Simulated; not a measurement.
The numbers below are computed, except where a source is named.
The nuclear charge of neutral neptunium is varied continuously with 93 electrons held in [Rn] 5f4 6d1 7s2. Code: a radial shooting solver on a logarithmic mesh with Libxc functionals. Model: scalar-relativistic Kohn-Sham, PBE, spin-polarised, spherical densities, finite nucleus; open shells are filled with parallel spins first (spin-orbit coupling, left out, can overturn this in heavy ions); Fermi nuclear charge, rms radius 5.7436 fm. By the Hellmann-Feynman theorem dE/dZ = E(electron-nucleus)/Z, the electronic potential at the nucleus (averaged over a nucleus of fixed radius). The scalar-relativistic energy here is not variational (the density holds large components alone), so the two differ by a part that grows with Z.

| Z | E (hartree) | E(electron-nucleus)/Z (hartree) | HOMO | e(HOMO) (eV) | <r> HOMO (bohr) |
|---|---|---|---|---|---|
| 92.8 | -28589.9269 | -780.645 | 6d | -1.400 | 3.338 |
| 93 | -28748.3937 | -783.504 | 6d | -2.655 | 3.143 |
| 93.2 | -28907.4508 | -786.366 | 6d | -4.026 | 2.993 |
| 93.4 | -29067.0993 | -789.232 | 6d | -5.496 | 2.870 |
| 93.6 | -29227.3401 | -792.103 | 6d | -7.057 | 2.767 |
| 93.8 | -29388.1746 | -794.980 | 6d | -8.700 | 2.677 |
| 94 | -29549.6039 | -797.862 | 7s | -10.382 | 3.527 |

The central difference of E at Z = 93 is -793.810 hartree, to compare with the third column; the second derivative is -14.8 hartree.

Run times: 7 timed runs behind this took 0.28 to 0.3 s of wall time each (median 0.29 s), on one thread (processor not recorded).
